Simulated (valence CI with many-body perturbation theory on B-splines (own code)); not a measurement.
Values are calculated unless marked as measured or tabulated.
Fl XLIII in three bases

Level of theory: relativistic CI+MBPT: four valence electrons over a frozen Dirac-Fock core [Xe] 4f14, radial functions for each j: 7 s, 7 p, 8 d, 6 f, 4 g, 1 h, with the one-electron correlation potential Σ1 (screened to all orders), the two-electron term Σ2, the three-electron term Σ3, Breit, model QED; selected single and double excitations, second order for the rest (own B-spline code, finite nucleus).

No measured spectrum was set against this ion. As an estimate, large intervals hold to a few tenths of a per cent, small ones and those within an open d or f shell to about a per cent. The list stops below the first excitations out of the core. Only levels of the ground parity were solved; by the run's estimate the other parity begins above the list, which can be wrong where configurations are misplaced. The start configuration was taken from a lighter ion of the sequence.

The reference run has the lowest level (5d3/2^4) J=0 and an ionisation energy of 1618.21 eV. Its largest variational space holds 18055 state functions.

Levels are named by their leading jj configuration (3d3/2^4 stands for four electrons in 3d with j = 3/2), which in mixed levels can hold well under half, so a name can repeat and another be missing. Letters in brackets count levels of one name in rising energy.

Changed runs:
A. basis 6 s, 6 p, 5 d, 5 f, 1 g
B. basis 5 s, 5 p, 4 d, 4 f

Excitation energies of the reference run in cm⁻¹, and shifts in cm⁻¹:

| Level | Reference | A | B |
| --- | --- | --- | --- |
| (5d3/2^3 5d5/2) J=1 | 335666 | -272 | -582 |
| (5d3/2^3 5d5/2) J=4 | 371249 | -56 | +430 |
| (5d3/2^3 5d5/2) J=2 | 379324 | -119 | +626 |
| (5d3/2^3 5d5/2) J=3 | 387130 | -91 | +757 |
| (5d3/2^2 5d5/2^2) J=2 [a] | 694049 | -369 | -423 |
| (5d3/2^2 5d5/2^2) J=0 [a] | 695998 | -327 | -734 |
| (5d3/2^2 5d5/2^2) J=4 [a] | 706555 | -294 | -190 |
| (5d3/2^2 5d5/2^2) J=3 [a] | 709428 | -343 | -145 |
| (5d3/2^2 5d5/2^2) J=5 | 721866 | -206 | +378 |
| (5d3/2^2 5d5/2^2) J=6 | 732632 | -113 | +741 |
| (5d3/2^2 5d5/2^2) J=1 | 733727 | -216 | +590 |
| (5d3/2^2 5d5/2^2) J=3 [b] | 740667 | -154 | +879 |
| Ionisation energy (eV) | 1618.21 | -0.08 | -0.16 |

Cost: 3 timed runs behind this took 70 s to 1.8 min of wall time each, on one thread of Arm Neoverse N1. The hosts were shared with other jobs.
